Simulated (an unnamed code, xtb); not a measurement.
## Isomers of C4H10SSi2 in order of energy

9 gas-phase structures of C4H10SSi2, from a drawn sample of its isomers (lower ones may exist). Each was relaxed with GFN2-xTB; where two conformers were screened, the lower at r2SCAN-D4/def2-SVP is listed:

A. `C[SiH2]C#C[SiH2]SC`, a singlet
B. `CS[Si@@H]1C=C[SiH2]C1`, a singlet
C. `CC#C[SiH2]S[SiH2]C`, a singlet
D. `C#C[C@@H]([SiH3])CS[SiH3]`, a singlet
E. `C=C1[SiH2][C@H]([SiH3])CS1`, a singlet
F. `CC(=S)/C([SiH3])=C\[SiH3]`, a singlet
G. `CC#C[Si@H](C)S[SiH3]`, a singlet
H. `CS[Si@H](C)C#C[SiH3]`, a singlet
I. `CS[Si@@H]1C=CC[SiH2]1`, a singlet

Q: Make a reasoned guess at their ranking by r2SCAN-D4/def2-SVP single-point energy.

A: Calculated order at r2SCAN-D4/def2-SVP: B (0.0), I (10.0), G (11.0), C (11.3), H (28.6), A (30.2), E (30.4), F (49.3), D (62.6) kcal/mol. Less than 1 kcal/mol parts G and C; A and E, so the order within those pairs means little.

Energies above the lowest of each column, in kcal/mol; the last columns are at B3LYP/def2-SVP geometries and were run for some of them only (a dash: not run or not comparable):

```json
{"structure": "B", "GFN2-xTB": "14.5", "HF/STO-3G": "0.0", "r2SCAN-D4/def2-SVP": "0.0", "B3LYP/def2-SVP": "0.0", "CCSD(T)/def2-SVP + ΔMP2/def2-TZVPP": "0.0"}
{"structure": "I", "GFN2-xTB": "12.5", "HF/STO-3G": "8.2", "r2SCAN-D4/def2-SVP": "10.0", "B3LYP/def2-SVP": "9.1", "CCSD(T)/def2-SVP + ΔMP2/def2-TZVPP": "12.4"}
{"structure": "G", "GFN2-xTB": "0.2", "HF/STO-3G": "22.8", "r2SCAN-D4/def2-SVP": "11.0", "B3LYP/def2-SVP": "5.3", "CCSD(T)/def2-SVP + ΔMP2/def2-TZVPP": "7.7"}
{"structure": "C", "GFN2-xTB": "0.0", "HF/STO-3G": "23.6", "r2SCAN-D4/def2-SVP": "11.3", "B3LYP/def2-SVP": "6.2", "CCSD(T)/def2-SVP + ΔMP2/def2-TZVPP": "8.7"}
{"structure": "H", "GFN2-xTB": "26.9", "HF/STO-3G": "27.9", "r2SCAN-D4/def2-SVP": "28.6", "B3LYP/def2-SVP": "–", "CCSD(T)/def2-SVP + ΔMP2/def2-TZVPP": "–"}
{"structure": "A", "GFN2-xTB": "26.4", "HF/STO-3G": "28.7", "r2SCAN-D4/def2-SVP": "30.2", "B3LYP/def2-SVP": "–", "CCSD(T)/def2-SVP + ΔMP2/def2-TZVPP": "–"}
{"structure": "E", "GFN2-xTB": "19.7", "HF/STO-3G": "22.8", "r2SCAN-D4/def2-SVP": "30.4", "B3LYP/def2-SVP": "–", "CCSD(T)/def2-SVP + ΔMP2/def2-TZVPP": "–"}
{"structure": "F", "GFN2-xTB": "24.3", "HF/STO-3G": "76.1", "r2SCAN-D4/def2-SVP": "49.3", "B3LYP/def2-SVP": "–", "CCSD(T)/def2-SVP + ΔMP2/def2-TZVPP": "–"}
{"structure": "D", "GFN2-xTB": "22.5", "HF/STO-3G": "70.0", "r2SCAN-D4/def2-SVP": "62.6", "B3LYP/def2-SVP": "–", "CCSD(T)/def2-SVP + ΔMP2/def2-TZVPP": "–"}
```

CCSD(T)/def2-SVP + ΔMP2/def2-TZVPP puts B lowest of those it was run on; GFN2-xTB picks C. CCSD(T)/def2-SVP + ΔMP2/def2-TZVPP orders those it was run on as B (0.0), G (7.7), C (8.7), I (12.4) kcal/mol. Less than 1 kcal/mol parts G and C, so the order within that pair means little. Flexible structures stand in one conformer each, not always the lowest. G keeps a small imaginary mode. C keeps a small imaginary mode. Frequencies (GFN2-xTB) were run for B, C, G, I alone. The ΔMP2 step shifts differences by up to 3.0 kcal/mol, which makes them less sure. ΔMP2 is the change of the MP2 energy from the smaller to the larger basis.

Over these structures GFN2-xTB departs from r2SCAN-D4/def2-SVP by 11.1 kcal/mol on average once a common shift is removed. The r2SCAN-D4/def2-SVP energy: about 4.2 s on a shared host (unnamed code).

Hardware for the timed runs behind this: 4 threads of Arm Neoverse N1. The machines were shared with other jobs. The unnamed code was a development build.
